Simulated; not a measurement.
Question: Charge is removed step by step from the 6p down level of neutral thorium, starting from [Hg] 6p(up 3, down 3) 6d2 7s2. Code: a radial shooting solver on a logarithmic mesh with Libxc functionals. Model: scalar-relativistic Kohn-Sham, PBEsol, spin-polarised, spherical densities, finite nucleus; open shells are filled with parallel spins first (spin-orbit coupling, left out, can overturn this in heavy ions); Fermi nuclear charge, rms radius 5.7848 fm. At the starting occupation the eigenvalue is -22.942 eV. Estimate the energy to remove one whole electron from this level, the eigenvalue at the end, and how far E(n) bends from a straight line.

Answer: Delta-SCF 26.995 eV; final eigenvalue -31.321 eV; the deviation from the straight line is -1.050 eV at 0.5 electron removed, the largest on the grid computed. Slater's transition state (half an electron removed) gives 26.965 eV. Integrating minus the eigenvalue over the occupation (Janak's theorem) gives 27.020 eV. In this scalar-relativistic scheme the density is built from large components alone, so the theorem holds only approximately. The mean slope of the eigenvalue, de/dn, is 8.38 eV per electron.

Run times: 9 timed runs behind this needed 0.41 to 0.42 s of wall time each (median 0.41 s), on one thread of Arm Neoverse N1. The hosts were shared with other jobs.
